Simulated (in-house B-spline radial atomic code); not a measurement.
Ionisation energies along the 28-electron series, configuration [Ar] 3d10, as differences of self-consistent energies. Dirac energy differences include first-order Breit, QED and recoil terms. NIST's values go from ground level to ground level; the uncertainty of those that are theory runs from under 0.1 % in few-electron ions to several per cent in heavy many-electron ones. Computed with an all-electron radial atomic-structure program (B-spline basis): Dirac-Hartree-Fock, average of the configuration, finite nuclei.

```csv
ion,configuration after,ionisation energy (eV),IE/(q+1)² (eV),Breit and QED recoil part (eV),tabulated value (eV),tabulated kind,computed minus tabulated (eV)
Pa63+,[Ar] 3d9,7252.8,1.7707,-8.1104,7181,tabulated theory,72
U64+,[Ar] 3d9,7468.2,1.7676,-8.4753,7393,tabulated theory,75
Np65+,[Ar] 3d9,7686.7,1.7646,-8.851,7610,tabulated theory,77
Pu66+,[Ar] 3d9,?,?,?,?,tabulated theory,?
Am67+,[Ar] 3d9,8133.5,1.759,-9.6357,8040,tabulated theory,94
Cm68+,[Ar] 3d9,8361.8,1.7563,-10.045,8270,tabulated theory,92
Bk69+,[Ar] 3d9,8593.3,1.7537,-10.466,8500,tabulated theory,93
Cf70+,[Ar] 3d9,?,?,?,?,tabulated theory,?
Es71+,[Ar] 3d9,9066.0,1.7488,-11.343,8960,tabulated theory,106
Fm72+,[Ar] 3d9,9307.2,1.7465,-11.8,9200,tabulated theory,107
Md73+,[Ar] 3d9,?,?,?,?,tabulated theory,?
No74+,[Ar] 3d9,9799.4,1.7421,-12.75,9680,tabulated theory,119
Lr75+,[Ar] 3d9,10050.5,1.74,-13.244,9920,tabulated theory,130
```

(1) Fill in the row of Pu66+.

(2) Fill in the row of Cf70+.

(3) Fill in the row of Md73+.

Where a p, d or f electron is removed, the computed value is a mean over both j, so part of the spin-orbit splitting enters the gap to the tabulated one, beside averaging over terms, missing correlation and the tabulated value's own uncertainty.

Results:

(1) ionisation energy (eV): 7908.5; IE/(q+1)² (eV): 1.7618; Breit and QED recoil part (eV): -9.2377; tabulated value (eV): 7830; computed minus tabulated (eV): 79.

(2) ionisation energy (eV): 8828.0; IE/(q+1)² (eV): 1.7512; Breit and QED recoil part (eV): -10.898; tabulated value (eV): 8730; computed minus tabulated (eV): 98.

(3) ionisation energy (eV): 9551.7; IE/(q+1)² (eV): 1.7443; Breit and QED recoil part (eV): -12.268; tabulated value (eV): 9430; computed minus tabulated (eV): 122.

Timing: 26 timed runs behind this took 0.24 to 0.86 s of wall time each (median 0.55 s), on one thread (processor not recorded).
